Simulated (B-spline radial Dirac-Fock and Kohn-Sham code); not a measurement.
**Electron momentum distribution of Md⁷⁷⁺: Compton profiles**

System: mendelevium as Md⁷⁷⁺ in the configuration [Ar] 3d6.

These are calculated numbers from a radial B-spline solver; the model is the impulse approximation on Dirac-Fock orbitals of the configuration average with a finite nucleus. pz is in atomic units of momentum; subshell profiles are per electron, for a selection of subshells; open shells are spread over both j values by their weights.

```
 pz   J total   J 2p1/2   J 3s1/2   J 3d5/2
  0    0.5373    0.0108    0.0480    0.0211
  1    0.5361    0.0108    0.0475    0.0211
1.2    0.5356    0.0108    0.0472    0.0211
1.4    0.5350    0.0108    0.0470    0.0211
1.6    0.5342    0.0108    0.0466    0.0211
1.8    0.5334    0.0108    0.0463    0.0211
  2    0.5325    0.0108    0.0459    0.0211
2.5    0.5297    0.0108    0.0447    0.0211
  3    0.5264    0.0108    0.0433    0.0211
  4    0.5178    0.0108    0.0400    0.0210
  5    0.5068    0.0108    0.0361    0.0210
  7    0.4776    0.0108    0.0276    0.0209
 10    0.4192    0.0108    0.0160    0.0204
 15    0.3080    0.0105   0.00581    0.0175
 20    0.2150   0.00987   0.00401    0.0127
 30    0.1097   0.00787   0.00316   0.00453
 40   0.06111   0.00555   0.00124   0.00132
 60   0.02277   0.00232  0.000151  0.000121
100  0.005960  0.000411  0.000104  2.73e-06
```

J(0) = 0.5373. The 3p3/2 subshell gives the largest part, 24 %.

Mean momentum ⟨p⟩ by subshell (a.u.): 1s1/2 135, 2s1/2 48.1, 2p1/2 61.8, 2p3/2 46.5, 3s1/2 24.4, 3p1/2 28.8, 3p3/2 24.4, 3d3/2 29.0, 3d5/2 27.8.
